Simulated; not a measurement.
Input for the program:
Input:
```yaml
crystal:
  periodic: [false, false, false]
  atoms:
    - {symbol: Cl, position_ang: [-1.48131343, 0.22251742, -0.01946418]}
    - {symbol: C, position_ang: [-0.00650185, -0.72482176, 0.05476107]}
    - {symbol: Cl, position_ang: [1.48507175, 0.19645772, -0.01218985]}
    - {symbol: H, position_ang: [-0.01401971, -1.32008177, 0.98798606]}
    - {symbol: H, position_ang: [-0.01086066, -1.45356506, -0.77843402]}
basis:
  gaussian:
    orbitals: def2-SVPD
total_charge: 1
magnetization: {spin_polarized: true, initial_magnetization: 1}
correlation: {method: mp2}
```

Question: What does this run give for the total energy, number of basis functions, SCF-reference <S^2>, MP2 correlation energy?

Answer: 
```yaml
total_energy: -957.7253 Eh
number_of_basis_functions: 90
SCF-reference <S^2>: 0.760
MP2 correlation energy: -0.4103 Eh
```

Question: Roughly what does it cost on one core?

Answer: roughly 19 core-seconds.
